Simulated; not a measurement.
## Abstraction of H: H2O + GeF3 → OH + GeHF3

Species: H2O (water) `O`, singlet; GeF3 `[F][Ge]([F])[F]`, doublet; OH, doublet; GeHF3 `[F][GeH]([F])[F]`, singlet. A radical takes H: the energy is the difference in strength between the O–H bond broken and the Ge–H bond made.

Shapes, held fixed at every level: PBE0-D4/def2-TZVP. Programs: an electronic-structure code. The zero-point and thermal change to 298 K, harmonic and unscaled (PBE0-D4/def2-TZVP), is -12.0 kJ/mol.

```csv
level,kind,ΔH(298 K) (kJ/mol),less CCSD(T)/def2-TZVPP,core time (sum over the molecules)
MP2/def2-TZVPP,perturbation theory,+139.2,+26.3,–
PBE-D4/def2-TZVPP,GGA,+153.9,+41.0,8.6 s
B3LYP-D4/def2-TZVPP,global hybrid,+128.9,+16.0,12 s
r2SCAN0-D4/def2-TZVPP,global hybrid,+112.8,-0.1,18 s
wB97M-V/def2-TZVPP,range-separated hybrid,+129.9,+17.0,33 s
wB97X-V/def2-TZVPP,range-separated hybrid,+117.3,+4.4,24 s
CCSD/def2-SVP,coupled cluster or CI,+89.7,-23.2,–
CCSD(T)/def2-TZVPP,coupled cluster or CI,+112.9,0.0,3.1 min
```

The highest level, CCSD(T)/def2-TZVPP, gives ΔH(298 K) = +112.9 kJ/mol; the levels span +89.7 to +153.9. The column of differences is taken from that level and isn't an error. No measured value is set beside it here. Open shells run unrestricted. Relativity is left out for Ge. Outer-core shells of Ge are correlated, in sets that cover them unevenly. Core time is wall time times threads, on shared x86 and Arm servers, and rough.

Time and hardware: 32 timed runs behind this (inputs of 2 to 5 atoms) needed 0.15 to 47 s of wall time each (median 1.6 s), on 2 threads of AMD EPYC 7R13 (where recorded), plus one NVIDIA H100 GPU for one of the runs. Some hosts and some GPUs were shared, and the program was a development build.
